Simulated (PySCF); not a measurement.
A series of related molecules.

All values: PBE0/pcSseg-1 (PySCF) at GFN2-xTB geometries, gas phase, one conformer each.

(1) Rank by HOMO–LUMO gap, highest first.
A. `F[C@](Cl)(C[SiH3])[SiH2]CCl`
B. `C=CC[SiH2][C@@](F)(Cl)C[SiH3]`
C. `F[C@@](Cl)(C[SiH3])[SiH2]C(Cl)Cl`
D. `F[C@]([SiH3])(Cl)C[SiH3]`

(2) Rank by the highest Hirshfeld charge on any atom, highest value first.
A. `F[C@@](Cl)(C[SiH3])[SiH2]C(Cl)Cl`
B. `C=CC[SiH2][C@@](F)(Cl)C[SiH3]`
C. `F[SiH2][C@](F)(Cl)C[SiH3]`

(3) Rank by the highest IAO charge on any atom, lowest value first.
A. `C=CC[SiH2][C@@](Cl)(C[SiH3])F`
B. `F[C@]([SiH3])(Cl)C[SiH3]`
C. `F[SiH2][C@](F)(Cl)C[SiH3]`
D. `C([SiH2][C@@](C[SiH3])(F)Cl)(C)C`

## Answers

(1) D (8.12 eV), A (7.90 eV), C (7.52 eV), B (7.17 eV).

(2) C (+0.416 e), B (+0.322 e), A (+0.298 e).

(3) B (+0.609 e), D (+0.738 e), A (+0.765 e), C (+1.089 e).

All values together:

```tsv
SMILES	change	formula	μ (D)	HOMO (eV)	LUMO (eV)	lowest IAO charge (e)	highest IAO charge (e)	lowest Hirshfeld charge (e)	highest Hirshfeld charge (e)
F[C@]([SiH3])(Cl)C[SiH3]	parent	C2H8ClFSi2	2.26	-8.17	-0.05	-0.553 (C)	+0.609 (Si)	-0.176 (C)	+0.302 (Si)
C=C(C)[SiH2][C@@](F)(Cl)C[SiH3]	H on Si replaced by isopropenyl	C5H12ClFSi2	2.55	-7.74	-0.60	-0.548 (C)	+0.734 (Si)	-0.177 (C)	+0.316 (Si)
F[C@@](Cl)(C[SiH3])[SiH2]C(Cl)Cl	H on Si replaced by CHCl2	C3H8Cl3FSi2	2.30	-8.16	-0.65	-0.554 (C)	+0.767 (Si)	-0.177 (C)	+0.298 (Si)
F[C@](Cl)(C[SiH3])[SiH2]CCl	H on Si replaced by CH2Cl	C3H9Cl2FSi2	2.24	-8.14	-0.25	-0.550 (C)	+0.762 (Si)	-0.175 (C)	+0.320 (Si)
F[SiH2][C@](F)(Cl)C[SiH3]	H on Si replaced by F	C2H7ClF2Si2	1.44	-8.47	-0.38	-0.551 (C)	+1.089 (Si)	-0.195 (F)	+0.416 (Si)
C=CC[SiH2][C@@](F)(Cl)C[SiH3]	H on Si replaced by allyl	C5H12ClFSi2	2.49	-7.34	-0.18	-0.551 (C)	+0.765 (Si)	-0.176 (C)	+0.322 (Si)
CC(C)[SiH2][C@@](F)(Cl)C[SiH3]	H on Si replaced by iPr	C5H14ClFSi2	1.91	-7.90	0.23	-0.551 (C)	+0.738 (Si)	-0.176 (C)	+0.318 (Si)
```

Conformers: `[F:1][C@:2]([SiH3:3])([Cl:4])[CH2:5][SiH3:6]` with F1–C2–C5–Si6 63°; `[CH2:1]=[C:2]([CH3:3])[SiH2:4][C@@:5]([F:6])([Cl:7])[CH2:8][SiH3:9]` with C1–C2–Si4–C5 -105°, C2–Si4–C5–F6 172°, Si4–C5–C8–Si9 68°; `[F:1][C@@:2]([Cl:3])([CH2:4][SiH3:5])[SiH2:6][CH:7]([Cl:8])[Cl:9]` with F1–C2–C4–Si5 -66°, F1–C2–Si6–C7 -81°, C2–Si6–C7–Cl8 -178°; `[F:1][C@:2]([Cl:3])([CH2:4][SiH3:5])[SiH2:6][CH2:7][Cl:8]` with F1–C2–C4–Si5 -55°, F1–C2–Si6–C7 -54°, C2–Si6–C7–Cl8 177°; `[F:1][SiH2:2][C@:3]([F:4])([Cl:5])[CH2:6][SiH3:7]` with F1–Si2–C3–F4 -165°, Si2–C3–C6–Si7 -70°; `[CH2:1]=[CH:2][CH2:3][SiH2:4][C@@:5]([F:6])([Cl:7])[CH2:8][SiH3:9]` with C1–C2–C3–Si4 108°, C2–C3–Si4–C5 -173°, C3–Si4–C5–F6 66°, Si4–C5–C8–Si9 -173°; `[CH3:1][CH:2]([CH3:3])[SiH2:4][C@@:5]([F:6])([Cl:7])[CH2:8][SiH3:9]` with C1–C2–Si4–C5 68°, C2–Si4–C5–F6 -57°, Si4–C5–C8–Si9 -173°.

Question: Give the shifts from the parent, `F[C@]([SiH3])(Cl)C[SiH3]`.

Answer: 
```
                          SMILES  change in μ (D)  change in HOMO (eV)  change in LUMO (eV)
 C=C(C)[SiH2][C@@](F)(Cl)C[SiH3]            +0.29                +0.43                -0.55
F[C@@](Cl)(C[SiH3])[SiH2]C(Cl)Cl            +0.04                +0.01                -0.60
     F[C@](Cl)(C[SiH3])[SiH2]CCl            -0.02                +0.03                -0.20
       F[SiH2][C@](F)(Cl)C[SiH3]            -0.82                -0.30                -0.33
   C=CC[SiH2][C@@](F)(Cl)C[SiH3]            +0.23                +0.83                -0.13
  CC(C)[SiH2][C@@](F)(Cl)C[SiH3]            -0.35                +0.27                +0.28
```

Timing: 7 timed runs behind this (PBE0/pcSseg-1 NMR shielding; inputs of 14 to 23 atoms) took 37 s to 2.2 min of wall time each (median 92 s), on one thread of Arm Neoverse N1 or Intel Xeon at 2.7 GHz. The hosts were shared with other jobs, which can slow a run.
